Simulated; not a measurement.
All-electron atom: the rhenium ion Re3+ in [Xe] 4f14 5d4. All-electron calculation, scalar-relativistic Kohn-Sham, PBEsol, spin-unpolarised, spherical densities, finite nucleus; Fermi nuclear charge, rms radius 5.3698 fm. Program: a radial shooting solver on a logarithmic mesh with Libxc functionals.

Normalised radial functions P(r) = r R(r), r in bohr:

r               5s       5d
0.0006701   0.0503   0.0000
0.0007738   0.0562   0.0000
0.0008937   0.0628   0.0000
0.001032    0.0700   0.0000
0.001192    0.0779   0.0000
0.001377    0.0865   0.0000
0.00159     0.0958   0.0000
0.001821    0.1052   0.0000
0.002104    0.1157   0.0000
0.002429    0.1267   0.0001
0.002806    0.1381   0.0001
0.00324     0.1497   0.0001
0.003742    0.1610   0.0002
0.004322    0.1718   0.0003
0.004991    0.1815   0.0004
0.005764    0.1894   0.0006
0.006657    0.1946   0.0010
0.007688    0.1962   0.0014
0.008878    0.1930   0.0020
0.01017     0.1844   0.0029
0.01175     0.1681   0.0043
0.01357     0.1432   0.0062
0.01567     0.1088   0.0089
0.01809     0.0642   0.0127
0.0209      0.0099   0.0180
0.02413    -0.0526   0.0253
0.02787    -0.1201   0.0351
0.03219    -0.1874   0.0481
0.03717    -0.2471   0.0649
0.04293    -0.2901   0.0861
0.04958    -0.3060   0.1118
0.05726    -0.2851   0.1417
0.0656     -0.2253   0.1726
0.07576    -0.1190   0.2058
0.0875      0.0235   0.2353
0.101       0.1828   0.2554
0.1167      0.3283   0.2592
0.1348      0.4227   0.2393
0.1557      0.4301   0.1897
0.1798      0.3290   0.1082
0.2076      0.1236  -0.0013
0.2398     -0.1479  -0.1271
0.2769     -0.4172  -0.2501
0.3198     -0.6019  -0.3460
0.3693     -0.6312  -0.3909
0.4231     -0.4872  -0.3708
0.4886     -0.1726  -0.2779
0.5643      0.2404  -0.1193
0.6517      0.6555   0.0851
0.7527      0.9801   0.3076
0.8692      1.1526   0.5182
1.004       1.1570   0.6901
1.159       1.0210   0.8039
1.339       0.8012   0.8504
1.546       0.5606   0.8307
1.786       0.3487   0.7548
2.062       0.1913   0.6387
2.363       0.0957   0.5095
2.729       0.0396   0.3708
3.151       0.0138   0.2469
3.64        0.0040   0.1488
4.203       0.0009   0.0797
4.854       0.0002   0.0372
5.606       0.0000   0.0148

5s: eigenvalue -115.03 eV, 4 radial nodes at r = 0.0214, 0.0856, 0.222, 0.520 bohr, <r> = 1.03 bohr, 90 % of the charge inside 1.48 bohr. 5d: eigenvalue -33.089 eV, 2 radial nodes at r = 0.207, 0.615 bohr, <r> = 1.67 bohr, 90 % of the charge inside 2.54 bohr.

Cost: the run behind this needed 0.21 s of wall time on one thread (processor not recorded).
